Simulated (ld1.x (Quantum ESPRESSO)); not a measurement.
**Varying the TM potential for Th**

Base potential:

ld1.x (Quantum ESPRESSO) 7.5 input, shortened:

```
&input
   title='Th', zed=90., rel=1, dft='BLYP', iswitch=3,
   config='[Rn] 5f0 6d2 7s2 7p0'
 /
 &inputp
   pseudotype=2, tm=.true., lloc=0,
   nlcc=.true., new_core_ps=.true., rcore=0.90
 /
4
7P  2  1   0.00   0.00  4.20  4.20  0.0
6D  3  2   2.00   0.00  3.10  3.10  0.0
5F  4  3   0.00   0.00  1.35  1.35  0.0
7S  1  0   2.00   0.00  3.20  3.20  0.0
 &test
   configts(1)='5f0 6d2 7s2 7p0'
 /
```

Cutoffs, loose and tight: the cutoffs (Ry, on a coarse ladder) from which the occupation-weighted sum of valence levels, in a spherical-Bessel basis at the reference potential, stays within 10 and 1 mRy of its value at 400 Ry. They do not see the model core or the augmentation charge, which bear on the density cutoff. Test errors are all-electron minus pseudo excitation energies from the reference, over the configurations 5f0 6d2 7s1 7p0; 5f0 6d2 7s0 7p0; 5f0 6d1 7s0 7p0; 5f0 6d3 7s0 7p0; 5f0 6d2.5 7s1.5 7p0; 5f0 6d2 7s1 7p1; 5f0 6d3 7s1 7p0. A dash means not determined; rows that change the core or the reference have their own tests.

For the base: The cutoffs count occupied waves only; the empty 5f level needs 100 Ry at the loose tolerance.

A true bound ghost makes a file unfit for plane-wave use even where its test errors are small: the radial tests pick states by their node count and pass the ghost by.

```tsv
change	outcome	cutoff, loose	cutoff, tight	bound ghosts	largest test error (meV)
base	generated	8 Ry	12 Ry	none	-239
all radii but the core radius scaled by about 0.79 (s 2.54, p 3.34, d 2.46, f 1.08 bohr)	generated	21 Ry	50 Ry	p, s (extra level of the local part)	-343
all radii but the core radius scaled by about 1.10 (s 3.52, p 4.60, d 3.40, f 1.48 bohr)	generated	8 Ry	10 Ry	none	-232
all radii but the core radius scaled by about 1.17 (s 3.76, p 4.94, d 3.64, f 1.58 bohr)	generated	8 Ry	10 Ry	none	-234
all radii but the core radius scaled by about 1.26 (s 4.04, p 5.32, d 3.92, f 1.70 bohr)	generated	8 Ry	10 Ry	none	-251
```

What comes out with this change to the base: all radii but the core radius scaled by about 1.35 (s 4.32, p 5.68, d 4.18, f 1.82 bohr)?

outcome: generated; cutoff, loose: 8 Ry; cutoff, tight: 10 Ry; bound ghosts: none; largest test error (meV): -291.

What comes out with this change to the base: all radii but the core radius scaled by about 0.97 (s 3.10, p 4.08, d 3.00, f 1.30 bohr)?

outcome: generated; cutoff, loose: 8 Ry; cutoff, tight: 15 Ry; bound ghosts: none; largest test error (meV): -247.

What comes out with this change to the base: all radii but the core radius scaled by about 0.87 (s 2.78, p 3.64, d 2.68, f 1.16 bohr)?

outcome: generated; cutoff, loose: 10 Ry; cutoff, tight: 30 Ry; bound ghosts: none; largest test error (meV): -276.

Reading the sweep of the scale of all radii but the core radius (base = 1) (base included, trends over the rows without a ghost): The loose cutoff stays near 8 Ry. The median size of the test errors (rows with all tests solved) is not monotonic: lowest 19.0 meV at 0.87, highest 32.4 meV at 1.1. Bound ghosts are found at 0.79.

Timing: 8 timed runs behind this needed 2.2 to 2.3 s of wall time each (median 2.3 s), on one thread (processor not recorded).
